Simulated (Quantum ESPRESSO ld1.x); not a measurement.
Species: Ir. Configuration: [Xe] 4f14 5d7 6s2. All-electron calculation, Dirac Kohn-Sham, BLYP, spin-unpolarised, spherical densities, point nucleus; open shells fill j = l - 1/2 first. Program: ld1.x of Quantum ESPRESSO 7.5.

Normalised radial functions P(r) = r R(r) (large component), r in bohr:

r           4f5/2   4f7/2
0.0006518  0.0000  0.0000
0.0008833  0.0000  0.0000
0.001197   0.0000  0.0000
0.001622   0.0000  0.0000
0.002217   0.0000  0.0000
0.003004   0.0000  0.0000
0.004071   0.0000  0.0000
0.005518   0.0000  0.0000
0.007478   0.0000  0.0000
0.01013    0.0001  0.0001
0.01374    0.0004  0.0003
0.01861    0.0012  0.0010
0.02543    0.0035  0.0030
0.03447    0.0096  0.0087
0.04671    0.0256  0.0236
0.0633     0.0641  0.0601
0.08579    0.1486  0.1413
0.1163     0.3124  0.3001
0.1576     0.5815  0.5638
0.2136     0.9339  0.9130
0.2918     1.2685  1.2499
0.3954     1.4015  1.3917
0.5359     1.2542  1.2562
0.7263     0.9041  0.9148
0.9843     0.5168  0.5297
1.334      0.2265  0.2361
1.808      0.0727  0.0775
2.45       0.0160  0.0176
3.347      0.0020  0.0023
4.537      0.0001  0.0002
6.148      0.0000  0.0000
8.333      0.0000  0.0000

4f5/2: eigenvalue -63.255 eV, 0 radial nodes, <r> = 0.532 bohr, 90 % of the charge inside 0.863 bohr. 4f7/2: eigenvalue -60.136 eV, 0 radial nodes, <r> = 0.539 bohr, 90 % of the charge inside 0.876 bohr.

The run behind this took 0.86 s on one thread (processor not recorded).
